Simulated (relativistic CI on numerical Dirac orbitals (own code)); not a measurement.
# Es61+: q coefficients and field-shift factors

These numbers are calculated, not measured: Dirac-Coulomb-Breit CI, separate exchange-only KLI orbitals for each configuration, derivatives by finite differences, unscaled Slater integrals, QED left out (own radial code, finite nucleus).

CI space (outside the closed core [Ar] 3d10): 4s2 4p6 4d2, 4s2 4p6 4d 4f, 4s2 4p5 4d3, 4s2 4p6 4f2, 4s2 4p4 4d4, 4s 4p6 4d2 4f, 4p6 4d4, 4s2 4p6 4f 5s. Levels of other configurations are missing.

With x = (α/α₀)² − 1 an excitation energy changes as ω = ω₀ + qx; K = 2q/ω₀ is the relative enhancement. Terms are leading LS components, so labels can repeat. The field-shift factor is F = δν/δ⟨r²⟩ for the transition from the lowest level.

Lowest level 4s2 4p6 4d2 3F_2.

| Level | ω₀ (cm⁻¹) | q (cm⁻¹) | K | F (GHz/fm²) |
| --- | --- | --- | --- | --- |
| 4s2 4p6 4d2 3P_0 | 105531 | 10440 | 0.198 | 0.456 |
| 4s2 4p6 4d2 3F_3 | 686245 | 731100 | 2.13 | 81.3 |
| 4s2 4p6 4d2 3P_2 | 733317 | 732000 | 2 | 82.1 |
| 4s2 4p6 4d2 3P_1 | 752856 | 735400 | 1.95 | 82.7 |
| 4s2 4p6 4d2 1G_4 | 757542 | 731900 | 1.93 | 83.6 |
| 4s2 4p6 4d2 3F_4 | 1411383 | 1.462e+06 | 2.07 | 163 |
| 4s2 4p6 4d2 1D_2 | 1447596 | 1.466e+06 | 2.03 | 165 |
| 4s2 4p6 4d2 1S_0 | 1547368 | 1.467e+06 | 1.9 | 165 |
| 4s2 4p5 4d3 3D°_2 | 2082414 | 166200 | 0.16 | 103 |
| 4s2 4p5 4d3 5D°_1 | 2117631 | 181400 | 0.171 | 109 |
| 4s2 4p5 4d3 3P°_0 | 2127563 | 165100 | 0.155 | 110 |
| 4s2 4p5 4d3 3F°_3 | 2142508 | 163800 | 0.153 | 102 |
| 4s2 4p5 4d3 5F°_3 | 2709323 | 888900 | 0.656 | 183 |

At this charge energies of transitions that change n are usually good to better than 1 %, and those within a shell (Δn = 0) to a few per cent.
